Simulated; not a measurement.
The numbers below are computed, except where a source is named.
Code: a radial shooting solver on a logarithmic mesh with Libxc functionals. Model: scalar-relativistic Kohn-Sham, LB94 model potential, spin-polarised, spherical densities, finite nucleus; open shells are filled with parallel spins first (spin-orbit coupling, left out, can overturn this in heavy ions); Fermi nuclear charge, rms radius of each element as measured or else 0.836 A^(1/3) + 0.57 fm. Response by self-consistent Sternheimer equations with the Hartree and adiabatic LDA kernel, the relativistic mass of each level held fixed and spin-orbit coupling left out. For heavy and open-shell atoms this level of theory can miss by tens of per cent. Estimate the static dipole polarisabilities of Db+ ([Rn] 5f14 6d2 7s2) and Er ([Xe] 4f12 6s2) and the C6 coefficients of the three pairs.

Answer. alpha = 33.92 and 104.8 bohr^3; C6 = 347.1 (Db+-Db+), 621.0 (Db+-Er), 1318 (Er-Er) hartree bohr^6.

Of two timed runs behind this, the shorter took 3.5 s of wall time and the longer 10 s, on one thread (processor not recorded).
